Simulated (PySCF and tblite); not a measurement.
CH₈GeOSi, numbered as in [CH3:1][O:2][SiH2:3][GeH3:4]. Conformers came from 90 starts (ETKDG and KDG, UFF, GFN2-xTB); geometries are GFN2-xTB. Energies: B3LYP-D3(BJ)/def2-SVP (IEF-PCM, dichloromethane), with GFN2-xTB thermal terms (modes under about 100 cm⁻¹ blended into free rotors). Symmetry numbers and mirror images are counted. Conformers within 2.5 kcal/mol (GFN2-xTB free energy) were kept, 6 at most. GIAO shieldings: KT3/pcSseg-1 (IEF-PCM, dichloromethane). Shifts are against TMS (¹H), TMS (¹³C), TMS (²⁹Si) at the same level. Programs: PySCF with density fitting and tblite.

Torsions listed: C1–O2–Si3–Ge4. Of a mirror pair one member is shown.

Two conformers hold nearly all the population. I: 180°; δ(C1) = 57.39 ppm. II: 45°; δ(C1) = 56.34 ppm. The average over the ensemble at 298.15 K is 56.96 ppm.

(1) What populations and free-energy difference follow from a two-state model?

Spin–orbit effects of the heavy atoms on shieldings are missing.

Answers

(1) p(I) = (56.96 − 56.34)/(57.39 − 56.34) = 0.59, so K = p(II)/p(I) = 0.69 and G(II) − G(I) = −RT ln K = 0.22 kcal/mol. One of the two counts twice, as a mirror pair, which this difference holds. The weights computed directly are 58.7 % and 41.3 %.


Conformer gaps in def2-SVP on xTB geometries can be 2 kcal/mol too large for S=O, P=O and other polar bonds.

The calculation behind this (12 atoms in its input) took 27 s of wall time on one thread of Arm Neoverse V2. The host was shared with other jobs.
